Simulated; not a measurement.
Reactions of CH6BFSSi (`C[SiH2]B(F)S`).

Isolated molecules relaxed with PBE0-D4/def2-TZVP; ΔE leaves out vibrations. CBS: MP2 limit from def2 TZ/QZ plus the TZ coupled-cluster correction, frozen cores. This one scheme is used for every species, atoms too. No spin–orbit coupling; open shells (•) take unrestricted orbitals. Spin–orbit coupling would lower the free atoms: a little for B, C, F, S, Si. For Ge outer-core shells are correlated without core-valence functions, so the limit isn't a true one: a few kJ/mol of doubt a bond, and 10 to 20 or more in all where bonds break to atoms. Scalar relativity is left out up to krypton. One conformer a species, not always the lowest.

Order these by ΔE at CCSD(T)/CBS, lowest first. (An estimate is asked.)
A. `C[SiH2]B(F)S` + `[OH][GeH3]` → `C[SiH2][O][GeH3]` + `FBS`
B. `C[SiH2]B(F)S` + HCl → `FB(S)Cl` + `C[SiH3]`
C. `C[SiH2]B(F)S` + H–F → `C[SiH2]B(F)F` + H₂S
D. `C[SiH2]B(F)S` + H₂ → `FBS` + `C[SiH3]`
E. `C[SiH2]B(F)S` → B• + C• + F• + 6 H• + S• + Si•
F. `C[SiH2]B(F)S` + SiH₄ → `FB(S)[SiH2][SiH3]` + CH₄
G. `C[SiH2]B(F)S` + `O[SiH3]` → `FB(S)O[SiH3]` + `C[SiH3]`
H. `C[SiH2]B(F)S` → `F[B]S`• + `C[SiH2]`•

G (-149.8 kJ/mol), A (-130.7 kJ/mol), B (-98.6 kJ/mol), C (-73.3 kJ/mol), D (-39.4 kJ/mol), F (-14.3 kJ/mol), H (+372.5 kJ/mol), E (+3942.1 kJ/mol).

Largest T1 diagnostic: 0.017, for `F[B]S`•.

Wall-clock times of runs on species here (2 to 12 atoms): PBE0-D4/def2-TZVP relaxation (18 runs), 0.15 s to 2.2 min each; PBE0-D4/def2-TZVP vibrational analysis (17 runs), 0.15 s to 3 min each. They ran on 2 to 4 threads of various AMD EPYC, Arm Neoverse and Intel Xeon processors (where recorded). Some hosts were shared with other jobs. The program was a development build.
